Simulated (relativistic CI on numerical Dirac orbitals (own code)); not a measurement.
Radial Dirac CI calculation of Mt³⁺.

Command:

```sh
python run_levels.py task.json out
```

Input:

```
atom Mt  Z=109  charge=3  electrons=106
nucleus A=277  rms_radius_fm=6.0196
hamiltonian dirac-coulomb  breit=off  qed=on  c_scale=1
orbitals kli  potential=per-configuration
slater_scale 0.6
correlation none
mixing on
grid step=0.0125 r_max=80.9
scf mixing=0.4 start=green max_iterations=150 tolerance=2e-08 node_fill=0.05
configurations
  [Rn] 5f14 6d5 7s
  [Rn] 5f14 6d6
  [Rn] 5f14 6d4 7s2
end
```

Output:

```
SCF 1: [Rn] 5f14 6d5 7s
 iter      energy (Ha)   residual   last orbital (Ha)
    1    -43836.769377   3.53e+00     -2.49810
    2    -43914.831200   1.53e+00     -1.64344
    3    -43922.499528   5.03e-01     -1.41068
    4    -43923.312791   2.82e-01     -1.45506
    5    -43923.539044   8.90e-02     -1.44070
    6    -43923.541435   2.57e-02     -1.41735
    7    -43923.543057   1.21e-02     -1.44450
    8    -43923.545335   1.88e-02     -1.51346
    9    -43923.545339   1.90e-02     -1.51383
   10    -43923.545820   1.81e-02     -1.43122
   11    -43923.545714   1.93e-02     -1.42863
   12    -43923.545401   2.93e-04     -1.47075
   13    -43923.545399   2.62e-06     -1.47139
   14    -43923.545399   5.86e-07     -1.47140
   15    -43923.545399   5.65e-08     -1.47140
   16    -43923.545399   9.20e-09     -1.47140
SCF 2: [Rn] 5f14 6d6
 iter      energy (Ha)   residual   last orbital (Ha)
    1    -43835.389741   3.55e+00     -3.40667
    2    -43914.848447   1.53e+00     -1.82792
    3    -43922.515541   5.06e-01     -1.43351
    4    -43923.483534   1.92e-01     -1.45605
    5    -43923.576030   3.52e-02     -1.40758
    6    -43923.573790   1.92e-02     -1.39666
    7    -43923.578065   5.05e-03     -1.40099
    8    -43923.579544   1.34e-03     -1.40342
    9    -43923.579357   2.89e-04     -1.40293
   10    -43923.579300   1.02e-05     -1.40281
   11    -43923.579302   5.53e-07     -1.40281
   12    -43923.579302   3.00e-08     -1.40281
   13    -43923.579302   1.00e-09     -1.40281
SCF 3: [Rn] 5f14 6d4 7s2
 iter      energy (Ha)   residual   last orbital (Ha)
    1    -43838.062041   3.50e+00     -2.49810
    2    -43914.734181   1.53e+00     -1.65913
    3    -43922.438142   5.01e-01     -1.42856
    4    -43923.391396   1.76e-01     -1.43866
    5    -43923.460593   2.77e-02     -1.41132
    6    -43923.457252   1.98e-02     -1.40591
    7    -43923.462088   5.05e-03     -1.40849
    8    -43923.463698   1.10e-03     -1.40977
    9    -43923.463547   3.22e-04     -1.40952
   10    -43923.463477   5.74e-06     -1.40944
   11    -43923.463476   7.16e-07     -1.40943
   12    -43923.463476   1.89e-07     -1.40943
   13    -43923.463476   1.88e-09     -1.40943
orbital energies (Ha): 5f5/2 -3.3124  5f7/2 -3.1343  6s -5.4728  6p1/2 -4.2216  6p3/2 -2.9761  6d3/2 -1.5696  6d5/2 -1.4679  7s -1.4714
configuration averages (Ha): Dirac-Coulomb, Breit, QED
  6d5 7s                      -43923.545399    0.000000   51.392058
  6d6                         -43923.579302    0.000000   51.389440
  6d4 7s2                     -43923.463476    0.000000   51.394785
levels: no., configuration, term, J, E (cm-1), weight
   1 6d5 7s                 7S   3                0.0  0.40
   2 6d6                    3P   2             4690.3  0.18
   3 6d6                    5D   4             5377.7  0.43
   4 6d4 7s2                3P   0             6573.3  0.24
   5 6d6                    3P   2            12394.2  0.21
   6 6d5 7s                 7S   3            12690.9  0.32
   7 6d6                    5D   1            14898.9  0.28
   8 6d5 7s                 5D   4            17577.2  0.18
   9 6d6                    5D   3            17699.4  0.48
  10 6d5 7s                 5D   2            19629.0  0.32
  11 6d4 7s2                3P   0            22070.6  0.29
  12 6d5 7s                 5G   5            22292.9  0.24
  13 6d5 7s                 5G   6            22710.1  0.53
  14 6d5 7s                 5G   2            22740.8  0.23
lowest total energy -43872.375119 Ha
end: converged
```

Against the reference input this run has: Slater scale 0.6, Breit term off. The reference run ends at -43800.967016 Ha with Breit and QED terms.

With so few configurations and no correlation, terms lie too far apart (by 10 to 50 % or more near neutrality), their order can be wrong, and levels of other configurations are missing.
